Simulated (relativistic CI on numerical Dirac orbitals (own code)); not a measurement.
**What each ingredient does to the levels of Ra XVII**

Base calculation: Dirac-Coulomb-Breit CI, separate exchange-only KLI orbitals for each configuration, QED by a radiative potential, unscaled Slater integrals.

Configurations in the expansion (outside the closed core [Kr] 4d10 4f14): 5s²5p⁶5d⁴, 5s²5p⁶5d³5f, 5s²5p⁵5d⁵, 5s²5p⁶5d³6s, 5s²5p⁶5d³5g, 5s²5p⁶5d³6p, 5s5p⁶5d⁵, 5s²5p⁶5d²5f6s, 5s²5p⁶5d²6s6p, 5s²5p⁶5d³6d, 5s5p⁶5d⁴5f, 5s²5p⁶5d²6s², 5s²5p⁶5d5f6s², 5s²5p⁶5d5g6s², 5s²5p⁶5d6s²6p, 5p⁶5d⁶, 5p⁵5d⁷. Double excitations out of closed p, d and f shells are left out; levels of such configurations are missing from the list, as are those of other unlisted configurations, and high levels can miss mixing partners.

Variants: (1) valence Slater integrals scaled by 0.9; (2) Breit term removed; (3) only the first configuration. Shifts of the energy above 5s²5p⁶5d⁴ ³P0, in cm⁻¹, for the lowest level and the first level of each name with at least 55 % of one term (blank where a level changes its place among those of its configuration and J or its character, or is not in the variant):

| Level | Base | Δ(1) | Δ(2) | Δ(3) |
| --- | --- | --- | --- | --- |
| 5s²5p⁶5d⁴ ³P0 | 0 | 0 | 0 | 0 |
| 5s²5p⁶5d⁴ ⁵D1 | 40619 | +1387 | +1032 | -422 |
| 5s²5p⁶5d⁴ ⁵D2 | 59957 | +525 | +1298 | -109 |
| 5s²5p⁶5d⁴ ⁵D0 | 97599 | +921 | +2000 | +111 |
| 5s²5p⁶5d⁴ ³H5 | 114380 | -682 | +2208 | -65 |
| 5s²5p⁶5d⁴ ³G4 | 126994 | -1670 | +2241 | +818 |
| 5s²5p⁶5d⁴ ³D1 | 171587 | -1117 | +3042 | +1131 |
| 5s²5p⁶5d⁴ ³G5 | 173078 | -927 | +3276 | +344 |
| 5s²5p⁶5d⁴ ¹S0 | 211833 | -6517 | +2790 | +3166 |
| 5s²5p⁶5d⁴ ¹D2 | 220233 | -5135 | +3287 | +2199 |
| 5s²5p⁶5d³6s ⁵F1 | 679855 | -37 | +312 |  |
| 5s²5p⁶5d³6s ⁵F3 | 724573 | +885 | +1366 |  |
| 5s²5p⁶5d³6s ³P0 | 755275 | -2453 | +1289 |  |
| 5s²5p⁵5d⁵ ⁵P°1 | 770471 | +6961 | +3781 |  |
| 5s²5p⁶5d³6s ⁵P3 | 773356 | -2590 | +1636 |  |

At this charge energies of transitions that change n are usually good to better than 1 %, and those within a shell (Δn = 0) to a few per cent. Terms inside the open d or f shell come out 10 to 20 % too wide with unscaled integrals.

Ionisation energy from the two ground configurations alone: base 356.197 eV; valence Slater integrals scaled by 0.9 356.126 eV; Breit term removed 356.414 eV. The NIST ASD value (theoretical) is 356 eV.

LS names give the leading component of a level, which can be under half, so a name can repeat, a term be missing and a line seem to break the LS rules.

Time and hardware: 4 timed runs behind this took 0.17 to 3.9 s of wall time each, on one thread of Arm Neoverse N1. The hosts were shared, so the times are rough.
